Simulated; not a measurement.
Species: No II. Configuration: [Rn] 5f14 7s1.

Method: Dirac Kohn-Sham, BLYP, spin-unpolarised, spherical densities, finite nucleus; Fermi nuclear charge, rms radius 5.9 fm; computed with a radial shooting solver on a logarithmic mesh with Libxc functionals.

Energy parts (hartree):
total: -36760.9503
kinetic: 48013.8498
electron-nucleus: -97679.9691
Hartree: 13489.7967
exchange-correlation: -584.6277

Orbitals (lengths in bohr, moments of r in powers of bohr; r(90%) holds 90 % of the orbital's charge):
[
 {"orbital": "1s1/2", "occ.": "2", "eigenvalue (hartree)": "-5493.494", "r(90%)": "0.0218", "<r^4>": "1.108e-07", "<r>": "0.01162", "<r^2>": "0.0001930"},
 {"orbital": "2s1/2", "occ.": "2", "eigenvalue (hartree)": "-1068.844", "r(90%)": "0.0764", "<r^4>": "0.00001418", "<r>": "0.04784", "<r^2>": "0.002789"},
 {"orbital": "2p1/2", "occ.": "2", "eigenvalue (hartree)": "-1036.330", "r(90%)": "0.0654", "<r^4>": "7.778e-06", "<r>": "0.03804", "<r^2>": "0.001866"},
 {"orbital": "2p3/2", "occ.": "4", "eigenvalue (hartree)": "-797.9188", "r(90%)": "0.0810", "<r^4>": "0.00001798", "<r>": "0.04973", "<r^2>": "0.003019"},
 {"orbital": "3s1/2", "occ.": "2", "eigenvalue (hartree)": "-278.3939", "r(90%)": "0.186", "<r^4>": "0.0005041", "<r>": "0.1253", "<r^2>": "0.01816"},
 {"orbital": "3p1/2", "occ.": "2", "eigenvalue (hartree)": "-263.0649", "r(90%)": "0.178", "<r^4>": "0.0004170", "<r>": "0.1168", "<r^2>": "0.01609"},
 {"orbital": "3p3/2", "occ.": "4", "eigenvalue (hartree)": "-206.6712", "r(90%)": "0.207", "<r^4>": "0.0007647", "<r>": "0.1377", "<r^2>": "0.02209"},
 {"orbital": "3d3/2", "occ.": "4", "eigenvalue (hartree)": "-182.5622", "r(90%)": "0.184", "<r^4>": "0.0004707", "<r>": "0.1180", "<r^2>": "0.01635"},
 {"orbital": "3d5/2", "occ.": "6", "eigenvalue (hartree)": "-171.9008", "r(90%)": "0.191", "<r^4>": "0.0005549", "<r>": "0.1240", "<r^2>": "0.01792"},
 {"orbital": "4s1/2", "occ.": "2", "eigenvalue (hartree)": "-75.03230", "r(90%)": "0.387", "<r^4>": "0.009743", "<r>": "0.2700", "<r^2>": "0.08252"},
 {"orbital": "4p1/2", "occ.": "2", "eigenvalue (hartree)": "-67.81369", "r(90%)": "0.387", "<r^4>": "0.009626", "<r>": "0.2666", "<r^2>": "0.08109"},
 {"orbital": "4p3/2", "occ.": "4", "eigenvalue (hartree)": "-52.36956", "r(90%)": "0.441", "<r^4>": "0.01641", "<r>": "0.3060", "<r^2>": "0.1064"},
 {"orbital": "4d3/2", "occ.": "4", "eigenvalue (hartree)": "-40.99584", "r(90%)": "0.442", "<r^4>": "0.01623", "<r>": "0.2991", "<r^2>": "0.1031"},
 {"orbital": "4d5/2", "occ.": "6", "eigenvalue (hartree)": "-38.28725", "r(90%)": "0.457", "<r^4>": "0.01863", "<r>": "0.3103", "<r^2>": "0.1107"},
 {"orbital": "4f5/2", "occ.": "6", "eigenvalue (hartree)": "-23.29670", "r(90%)": "0.448", "<r^4>": "0.01690", "<r>": "0.2921", "<r^2>": "0.09901"},
 {"orbital": "4f7/2", "occ.": "8", "eigenvalue (hartree)": "-22.53538", "r(90%)": "0.455", "<r^4>": "0.01804", "<r>": "0.2974", "<r^2>": "0.1025"},
 {"orbital": "5s1/2", "occ.": "2", "eigenvalue (hartree)": "-17.49578", "r(90%)": "0.770", "<r^4>": "0.1556", "<r>": "0.5462", "<r^2>": "0.3339"},
 {"orbital": "5p1/2", "occ.": "2", "eigenvalue (hartree)": "-14.46569", "r(90%)": "0.797", "<r^4>": "0.1777", "<r>": "0.5610", "<r^2>": "0.3538"},
 {"orbital": "5p3/2", "occ.": "4", "eigenvalue (hartree)": "-10.39408", "r(90%)": "0.915", "<r^4>": "0.3085", "<r>": "0.6438", "<r^2>": "0.4655"},
 {"orbital": "5d3/2", "occ.": "4", "eigenvalue (hartree)": "-5.96544", "r(90%)": "1.02", "<r^4>": "0.4674", "<r>": "0.7007", "<r^2>": "0.5579"},
 {"orbital": "5d5/2", "occ.": "6", "eigenvalue (hartree)": "-5.36837", "r(90%)": "1.06", "<r^4>": "0.5493", "<r>": "0.7288", "<r^2>": "0.6038"},
 {"orbital": "5f5/2", "occ.": "6", "eigenvalue (hartree)": "-0.50553", "r(90%)": "1.67", "<r^4>": "4.211", "<r>": "1.037", "<r^2>": "1.336"},
 {"orbital": "5f7/2", "occ.": "8", "eigenvalue (hartree)": "-0.41972", "r(90%)": "1.76", "<r^4>": "5.470", "<r>": "1.083", "<r^2>": "1.475"},
 {"orbital": "6s1/2", "occ.": "2", "eigenvalue (hartree)": "-2.57632", "r(90%)": "1.73", "<r^4>": "3.905", "<r>": "1.210", "<r^2>": "1.639"},
 {"orbital": "6p1/2", "occ.": "2", "eigenvalue (hartree)": "-1.67115", "r(90%)": "1.96", "<r^4>": "6.407", "<r>": "1.349", "<r^2>": "2.053"},
 {"orbital": "6p3/2", "occ.": "4", "eigenvalue (hartree)": "-1.06528", "r(90%)": "2.42", "<r^4>": "14.91", "<r>": "1.651", "<r^2>": "3.089"},
 {"orbital": "6d3/2", "occ.": "0", "eigenvalue (hartree)": "-0.23660", "r(90%)": "4.70", "<r^4>": "208.7", "<r>": "2.933", "<r^2>": "10.34"},
 {"orbital": "6d5/2", "occ.": "0", "eigenvalue (hartree)": "-0.21440", "r(90%)": "5.08", "<r^4>": "283.2", "<r>": "3.175", "<r^2>": "12.11"},
 {"orbital": "7s1/2", "occ.": "1", "eigenvalue (hartree)": "-0.36265", "r(90%)": "4.97", "<r^4>": "260.2", "<r>": "3.410", "<r^2>": "13.09"},
 {"orbital": "7p1/2", "occ.": "0", "eigenvalue (hartree)": "-0.22650", "r(90%)": "6.30", "<r^4>": "669.7", "<r>": "4.287", "<r^2>": "20.78"},
 {"orbital": "7p3/2", "occ.": "0", "eigenvalue (hartree)": "-0.18150", "r(90%)": "7.42", "<r^4>": "1288", "<r>": "5.083", "<r^2>": "29.11"}
]

The highest occupied level is 7s1/2 at -9.868 eV. Summed over all electrons, <r^2> = 65.33 bohr^2, which gives a Langevin (diamagnetic) susceptibility term of -51.7 x 10^-6 cm^3/mol. The density falls to 0.001 e/bohr^3 at r = 4.30 bohr. The electron density at the nucleus is 1.45e+07 e/bohr^3.

Run time: the calculation behind this took 0.23 s of wall time on one thread (processor not recorded).
